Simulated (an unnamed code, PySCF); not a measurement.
Energy difference R1 + R2 → P1, each structure at its B3LYP-D3(BJ)/def2-SVP stationary point, reached from a drawn start (curvature not checked).
R1: C16H10O4S (SMILES O=C=C1C=Cc2c1cccc2S(=O)(=O)Oc1ccccc1), charge 0, multiplicity 1.
P1: C16H12O5S (SMILES O=C(O)C1C=Cc2c1cccc2S(=O)(=O)Oc1ccccc1), charge 0, multiplicity 1.
R2: H2O (SMILES O), charge 0, multiplicity 1.

P less R. No zero-point or thermal terms. One arrangement of each flexible species, with no search for the lowest.

Frozen-core correlation throughout.

Run with the unnamed code (Gaussian orbitals); PySCF for the D3/D4 terms. All values are computed, each at the level named.

Question: What reaction energy does SCS-MP2/cc-pV(T+d)Z give?

Answer: -30.1 kcal/mol

Question: What is the computed reaction energy (PBE0-D4/def2-TZVPP)?

Answer: -32.5 kcal/mol

Question: What reaction energy does MP2/cc-pV(D+d)Z give?

Answer: -35.1 kcal/mol

The unnamed code is a quantum-chemistry and plane-wave program.
